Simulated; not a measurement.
Reactions of CH3BOS, SMILES `SB1CO1`.

Computed with an electronic-structure code on PBE0-D4/def2-TZVP structures; ΔE is electronic, products minus reactants. CBS: MP2 limit from def2 TZ/QZ plus the TZ coupled-cluster correction, frozen cores. This one scheme is used for every species. Double bonds are as drawn, so ΔE can hold a change between cis and trans. Functionals use def2-TZVPP. Elements past krypton have def2 core potentials. For In, Se outer-core shells are correlated without core-valence functions, which leaves a few kJ/mol of doubt a bond. Scalar relativity is left out up to krypton. One conformer a species, not always the lowest. Close contacts that the SMILES don't draw, and that count in the energies: S···B 2.35 Å in `CB(C)CS`.

| reaction | ωB97M-V (kJ/mol) | HF/CBS(def2) (kJ/mol) |
| --- | --- | --- |
| `SB1CO1` + propene → `B1CO1` + `C=CCS` | 121 | 119 |
| `SB1CO1` + `NC=[Se]` → `NB1CO1` + `SC=[Se]` | -1 | 6 |
| `SB1CO1` + `C[S][InH2]` → `[InH2][B]1CO1` + `CSS` | 178 | 186 |
| `SB1CO1` + `CB(C)CO` → `OB1CO1` + `CB(C)CS` | -100 | -91 |
| `SB1CO1` + NH₃ → `NB1CO1` + H₂S | -37 | -49 |
| `SB1CO1` + `C/N=C\[Se]C` → `C[Se]B1CO1` + `C/N=C/S` | 15 | 6 |
| `SB1CO1` + `CO[SiH2]Cl` → `ClB1CO1` + `CO[SiH2]S` | 39 | 42 |
| `SB1CO1` + `B[SiH]1CO1` → `BB1CO1` + `S[SiH]1CO1` | -15 | -23 |

Give the CCSD(T)/CBS values in the same order. (Best estimate.)

The program gave: 118, -8, 182, -103, -32, 16, 39, -14 kJ/mol.

Largest T1 diagnostic: 0.018, for `B[SiH]1CO1`.

Wall-clock times of runs on species here (3 to 14 atoms): PBE0-D4/def2-TZVPP single point (24 runs), 0.25 to 6 s each on 2 to 4 threads; PBE0-D4/def2-TZVP vibrational analysis (20 runs), 2.9 s to 3.7 min each on 2 threads, plus one NVIDIA H100 GPU for one of the runs. They ran on various AMD EPYC and Arm Neoverse processors (where recorded). Some hosts and some GPUs were shared with other jobs. The program was a development build.
